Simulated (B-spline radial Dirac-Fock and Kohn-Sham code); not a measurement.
# Scattering functions of Md⁷⁷⁺

System: the Md⁷⁷⁺ ion in the configuration [Ar] 3d6.

These are calculated numbers from a B-spline atomic structure program; the model is relativistic Hartree-Fock (Dirac-Fock) wave functions, averaged over the configuration. f₀ is the Fourier transform of the spherical electron density, S the Waller-Hartree incoherent function, and s = sin θ/λ. The electron scattering factor follows from the Mott-Bethe formula f_e = 0.023934 Å⁻¹·(Z − f₀)/s².

| s (Å⁻¹) | f₀ | S | f_e (Å) |
| --- | --- | --- | --- |
| 0 | 24.000 | 0.000 | – |
| 0.05 | 23.995 | 0.004 | 737.214 |
| 0.1 | 23.981 | 0.018 | 184.338 |
| 0.15 | 23.956 | 0.040 | 81.954 |
| 0.2 | 23.922 | 0.072 | 46.119 |
| 0.25 | 23.879 | 0.112 | 29.533 |
| 0.3 | 23.826 | 0.161 | 20.523 |
| 0.35 | 23.763 | 0.218 | 15.090 |
| 0.4 | 23.692 | 0.284 | 11.564 |
| 0.45 | 23.611 | 0.358 | 9.147 |
| 0.5 | 23.521 | 0.441 | 7.418 |
| 0.6 | 23.314 | 0.630 | 5.165 |
| 0.7 | 23.073 | 0.848 | 3.806 |
| 0.8 | 22.799 | 1.095 | 2.924 |
| 0.9 | 22.495 | 1.368 | 2.320 |
| 1 | 22.162 | 1.665 | 1.887 |
| 1.1 | 21.801 | 1.983 | 1.567 |
| 1.2 | 21.417 | 2.321 | 1.323 |
| 1.4 | 20.583 | 3.042 | 0.982 |
| 1.6 | 19.679 | 3.810 | 0.760 |
| 1.8 | 18.726 | 4.607 | 0.608 |
| 2 | 17.742 | 5.415 | 0.498 |
| 2.5 | 15.267 | 7.399 | 0.328 |
| 3 | 12.955 | 9.227 | 0.234 |
| 3.5 | 10.956 | 10.838 | 0.176 |
| 4 | 9.335 | 12.230 | 0.137 |
| 5 | 7.148 | 14.453 | 0.090 |
| 6 | 5.942 | 16.121 | 0.063 |

f₀ starts at the number of electrons, 24, and has fallen to half at s ≈ 3.24 Å⁻¹. The sum of ⟨r²⟩ over the electrons is 0.2639 bohr². For an ion f_e diverges as s goes to zero, because of the net charge.
